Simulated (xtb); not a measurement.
acetylene (C2H2), singlet, at a GFN2-xTB geometry; GFN2-xTB run with xtb.

A correct input:

xtb was given this input:
```
$ xtb mol.xyz --gfn 2 --chrg 0 --uhf 0 --json

# file mol.xyz
4

C     -0.00000000    -0.00000000    -0.59686216
C      0.00000000     0.00000000     0.59686216
H      0.00000000     0.00000000     1.64657465
H     -0.00000000    -0.00000000    -1.64657465
```

It converges to -5.20677 Eh.

Edit:
```diff
-$ xtb mol.xyz --gfn 2 --chrg 0 --uhf 0 --json
+$ xtb mol.xyz --gfn 2 --chrg 0 --uhf 0 --optimise --json
```

Problem. What does the program do after this edit?

Solution. An option is misspelt. The program ignores the option; the run is otherwise unchanged.

Edit:
```diff
-H     -0.00000000    -0.00000000    -1.64657465
+Hh    -0.00000000   -0.00000000   -1.64657465
```

Problem. What does the program do after this edit?

Solution. The element symbol of atom 4 was typed as Hh. The program stops before any SCF cycle: `-1- Error: Cannot map symbol to atomic number`.

Edit:
```diff
-$ xtb mol.xyz --gfn 2 --chrg 0 --uhf 0 --json
+$ xtb mol.xyz --gfn 2 --json
+# file .CHRG
+1
+
```

Problem. What happens when this is run?

Solution. A .CHRG file left from another job sets the charge, as no --chrg was typed. The run ends without an error, but with the wrong result: -4.58334 Eh against -5.20677 Eh for the correct input (391.2 kcal/mol). Signs: gap 7.48 eV in place of 7.29 eV; gradient norm 0.104 Eh/bohr in place of 0.000 Eh/bohr.

Edit:
```diff
 # file mol.xyz
-4
+3
```

Problem. What does the program do after this edit?

Solution. The first line of the XYZ file counts one atom too few, so xtb drops the last H and computes the ethynyl radical, C2H, in place of acetylene. The run ends without an error, but with the wrong result: -4.57784 Eh against -5.20677 Eh for the correct input (394.7 kcal/mol). Signs: gap 6.17 eV in place of 7.29 eV; gradient norm 0.012 Eh/bohr in place of 0.000 Eh/bohr.
